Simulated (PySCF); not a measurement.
**Substituent effects on chemical shifts**

Parent skeleton `[Cl:1][SiH:2]1[CH2:3][CH2:4][SiH2:5][O:6]1`; one hydrogen on atom 3 is replaced by X. Hydrogens on one atom are averaged.

All values are calculated (PySCF 2.14): GFN2-xTB geometry, shielding tensors at PBE0/pcSseg-1 (GIAO). Rapidly exchanging positions averaged, non-relativistic Hamiltonian, single conformer, in vacuum.

References, each an isolated molecule treated in the same way: 35Cl vs HCl; TMS for 29Si and 13C and 1H; H2O for 17O.

Known members:
| X | Cl1 | Si2 | C3 | C4 | Si5 | O6 | H(Si2) | H(C3) | H(C4) |
| --- | --- | --- | --- | --- | --- | --- | --- | --- | --- |
| CH2SiH3 | 26.0 | 7.8 | 27.9 | 23.4 | -6.1 | 77.7 | 5.51 | 1.22 | 1.17 |
| CH3 | 37.6 | 13.3 | 26.8 | 22.3 | -7.3 | 77.6 | 5.23 | 1.27 | 1.06 |

Four more derivatives gave (δ, ppm):
| compound | Cl1 | Si2 | C3 | C4 | Si5 | O6 | H(Si2) | H(C3) | H(C4) |
| --- | --- | --- | --- | --- | --- | --- | --- | --- | --- |
| 1 | 65.9 | 3.7 | 49.5 | 23.0 | -4.1 | 63.4 | 5.33 | 3.77 | 1.47 |
| 2 | 32.9 | 5.5 | 79.4 | 19.3 | -5.9 | 74.8 | 5.29 | 3.72 | 1.55 |
| 3 | 47.5 | 4.4 | 74.2 | 24.1 | -8.2 | 72.1 | 5.42 | 4.01 | 1.72 |
| 4 | 44.4 | 8.2 | 21.5 | 21.9 | -6.6 | 79.7 | 5.29 | 2.16 | 1.49 |

Problem. Their substituents are Cl, OC2H5, OSiH3, propynyl. Which is which?

Solution. 1: X = Cl (Cl[C@@H]1C[SiH2]O[Si@H]1Cl); 2: X = OC2H5 (CCO[C@@H]1C[SiH2]O[Si@H]1Cl); 3: X = OSiH3 ([SiH3]O[C@@H]1C[SiH2]O[Si@H]1Cl); 4: X = propynyl (CC#C[C@@H]1C[SiH2]O[Si@H]1Cl).

Experimental scales use liquid or dissolved standards, which lie at an offset from isolated H2O (liquid H2O: subtract about 36 ppm).

Cost: 6 timed runs behind this (PBE0/pcSseg-1 NMR shielding; inputs of 13 to 20 atoms) took 51 to 71 s of wall time each (median 59 s), on one thread of Arm Neoverse N1 or Arm Neoverse V1. The hosts were shared, so the times are rough.
